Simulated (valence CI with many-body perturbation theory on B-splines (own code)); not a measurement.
**Ni XVI: what the settings do**

Calculated by valence CI with perturbative core correlation (CI+MBPT): three valence electrons over a frozen Dirac-Fock core [Ne], a basis of 6 s, 6 p, 5 d, 3 f, 1 g functions for each j, with the one-electron correlation potential Σ1, the two-electron term Σ2, the three-electron term Σ3, Breit, model QED; selected CI, second order for the rest, scaled by the run's own slope (own B-spline code, finite nucleus).

No measured levels were compared; by estimate levels of excited configurations hold to 0.05 to 0.15 % of their energy, terms of the ground configuration to about 0.5 %.

The reference run has the lowest level 3s²3p ²P°_1/2 and an ionisation energy of 498.593 eV. Its largest variational space holds 2943 state functions.

Names give the largest LS component (configuration and term), which can be under half, so a name can repeat, a term be missing and a line seem to break the LS rules; names also repeat where a configuration has a term twice.

Changed runs:
A. scale of Σ1 1 → 0.8; Breit term on → off; QED terms on → off
B. hole-hole ladder in Σ2 on → off
C. size limit of the variational space 10000 → 1500
D. start configuration 3s2 3p1 → 3s2 4p1 (bad on purpose)

Excitation energies of the reference run in cm⁻¹, and shifts in cm⁻¹:

```tsv
Level	Reference	A	B	C
3s²3p ²P°_3/2	27771	+631	-1.3	-0.2
3s3p² ⁴P_1/2	259236	+629	-41	0
3s3p² ⁴P_3/2	271137	+941	-44	+0.3
3s3p² ⁴P_5/2	284741	+1326	-42	+0.3
3s3p² ²D_3/2	347112	+1141	+28	+0.2
3s3p² ²D_5/2	351257	+1393	+24	-0.4
3s3p² ²S_1/2	418022	+808	+72	0
3s3p² ²P_1/2	448675	+1277	+64	0
3s3p² ²P_3/2	458390	+1419	+56	-0.4
3s²3d ²D_3/2	540204	+1407	-102	-1.9
3s²3d ²D_5/2	543462	+1721	-103	-2.1
3p³ ²D°_3/2	662689	+1689	+38	-0.2
Ionisation energy (eV)	498.593	+0.067	-0.013	0
```

Run D: It gave no result: the start configuration must fill the lowest shells above the core. The program said: "4p is not the lowest shell of its kind above the core".

Cost: 3 of the runs behind this took 8.2 to 11 s of wall time each, on one thread of Arm Neoverse V1. The hosts were shared with other jobs, which can slow a run.
